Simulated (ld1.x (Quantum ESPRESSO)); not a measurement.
## Logarithmic derivatives: copper (Cu), PAW

```
Element                 : copper (Cu)
Generator               : ld1.x (Quantum ESPRESSO) 7.5
Type                    : PAW
Functional              : PBEsol
Relativity              : scalar-relativistic
Frozen core             : [Ar]
Valence charge          : 11
Reference configuration : 3d10 4s1 4p0
Partial waves           : 4s (bound): rcut 1.70, rcutus 2.10 bohr; 4s channel at 4.1 Ry: rcut 1.70, rcutus 2.10 bohr; 4p (bound, empty): rcut 2.40, rcutus 3.10 bohr; 4p channel at 3.8 Ry: rcut 2.40, rcutus 3.10 bohr; 3d (bound): rcut 1.40, rcutus 1.65 bohr; 3d channel at 1.65 Ry: rcut 1.40, rcutus 1.65 bohr
Local potential         : all-electron potential smoothed inside 2.70 bohr (lloc = -1)
Core correction         : Bessel-smoothed model core inside 0.90 bohr
Augmentation charge     : PSQ, inside the norm-conserving radii
```

The phase is arctan(r·u′/u) with u = r·R(r), unwrapped; energies in Ry, scanned from -2 to 5 Ry. A pole is an energy at which the radial function vanishes at the test radius. The pseudo phase is shifted by a multiple of π to meet the all-electron one at the reference energy, and phase errors are pseudo minus all-electron; the curves can meet again beyond the range given. Levels narrower than the energy grid can be missing from the lists of poles.

| channel | radius (bohr) | reference energy (Ry) | poles, all-electron | poles, pseudo | unbroken range about the reference energy with phases within 0.05 rad | phase error 1 Ry above the reference energy (rad) |
| --- | --- | --- | --- | --- | --- | --- |
| s | 3.37 | -0.34 | 0.21, 4.37 | 0.21, 4.37 | the whole range | -0.000 |
| p | 3.37 | -0.05 | 0.95 | 0.94 | below 2.6 | -0.003 |
| d | 3.37 | -0.37 | -0.34, 2.32 | -0.34, 2.32 | below 4.0 | +0.001 |

Phases in the s channel:

```json
{"E (Ry)": "-2.00", "all-electron": "1.329", "pseudo": "1.329"}
{"E (Ry)": "-1.76", "all-electron": "1.306", "pseudo": "1.305"}
{"E (Ry)": "-1.52", "all-electron": "1.273", "pseudo": "1.273"}
{"E (Ry)": "-1.28", "all-electron": "1.225", "pseudo": "1.225"}
{"E (Ry)": "-1.04", "all-electron": "1.144", "pseudo": "1.144"}
{"E (Ry)": "-0.80", "all-electron": "0.972", "pseudo": "0.971"}
{"E (Ry)": "-0.56", "all-electron": "0.408", "pseudo": "0.407"}
{"E (Ry)": "-0.32", "all-electron": "-0.906", "pseudo": "-0.906"}
{"E (Ry)": "-0.08", "all-electron": "-1.384", "pseudo": "-1.384"}
{"E (Ry)": "0.16", "all-electron": "-1.547", "pseudo": "-1.547"}
{"E (Ry)": "0.40", "all-electron": "-1.637", "pseudo": "-1.637"}
{"E (Ry)": "0.64", "all-electron": "-1.705", "pseudo": "-1.706"}
{"E (Ry)": "0.88", "all-electron": "-1.771", "pseudo": "-1.771"}
{"E (Ry)": "1.12", "all-electron": "-1.849", "pseudo": "-1.849"}
{"E (Ry)": "1.36", "all-electron": "-1.962", "pseudo": "-1.963"}
{"E (Ry)": "1.60", "all-electron": "-2.165", "pseudo": "-2.166"}
{"E (Ry)": "1.84", "all-electron": "-2.625", "pseudo": "-2.627"}
{"E (Ry)": "2.08", "all-electron": "-3.500", "pseudo": "-3.503"}
{"E (Ry)": "2.32", "all-electron": "-4.094", "pseudo": "-4.095"}
{"E (Ry)": "2.56", "all-electron": "-4.343", "pseudo": "-4.344"}
{"E (Ry)": "2.80", "all-electron": "-4.468", "pseudo": "-4.468"}
{"E (Ry)": "3.04", "all-electron": "-4.542", "pseudo": "-4.542"}
{"E (Ry)": "3.28", "all-electron": "-4.592", "pseudo": "-4.592"}
{"E (Ry)": "3.52", "all-electron": "-4.628", "pseudo": "-4.628"}
{"E (Ry)": "3.76", "all-electron": "-4.657", "pseudo": "-4.657"}
{"E (Ry)": "4.00", "all-electron": "-4.681", "pseudo": "-4.681"}
{"E (Ry)": "4.24", "all-electron": "-4.702", "pseudo": "-4.702"}
{"E (Ry)": "4.48", "all-electron": "-4.721", "pseudo": "-4.721"}
{"E (Ry)": "4.72", "all-electron": "-4.739", "pseudo": "-4.739"}
{"E (Ry)": "4.96", "all-electron": "-4.757", "pseudo": "-4.757"}
```

Cost: the calculation behind this took 2.1 s of wall time on one thread (processor not recorded).
